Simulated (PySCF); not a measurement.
Al2(mu-H)2(Cl)4 (Al₂Cl₄H₂), SMILES [Cl][AlH][Cl].[AlH]([Cl])[Cl] (of the two monomers; the molecule is their bridged dimer), neutral, multiplicity 1.

Geometry optimised at B3LYP-D3(BJ)/def2-SVP. The isomer is the one that the SMILES or the coordinates give; other isomers of the formula were not compared.

All values below come from PySCF with PBE/def2-TZVP.

The molecule is in vacuum.

| Property | Value |
|---|---|
| total energy | -2326.20268 hartree |
| point group | D2h |
| highest occupied level | -8.10 eV |
| lowest empty level | -2.63 eV |
| orbital gap | 5.47 eV |
| dipole moment | 0.00 D |
| quadrupole, principal values (traceless, Buckingham form, about the centre of nuclear charge) | -4.68, -4.43, 9.11 D·Å |
| mean static polarisability | 99.6 bohr³ (14.76 Å³) |
| polarisability, principal values | 71.2, 113.2, 114.5 bohr³ |
